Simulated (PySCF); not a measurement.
# Finite-field polarisability of I²⁺ (iodine, charge +2)

[Kr] 4d10 5s2 5p3, high-spin 4S determinant. Calculation: PySCF 2.14, in aug-cc-pwCVTZ-DK3 (10s9p7d4f1g, 109 functions); scalar relativity by spin-free X2C-1e. Frozen: [Kr] 4d10. Energy changes in a uniform field (μhartree):

```
axis  F (au)        HF       MP2      CCSD   CCSD(T)
   x  0.0038  -101.141   -99.855   -99.968   -99.929
   x  0.0076  -404.615  -399.471  -399.924  -399.770
```

(1) Derive α along x at CCSD(T) from the two fields.

(2) And the mean polarisability at each level?

Results:

(1) With ΔE = −αF²/2 − γF⁴/24, α = −(16 ΔE(F) − ΔE(2F))/(6F²) = 13.84 bohr³.

(2) HF 14.01, MP2 13.83, CCSD 13.85, CCSD(T) 13.84 bohr³.
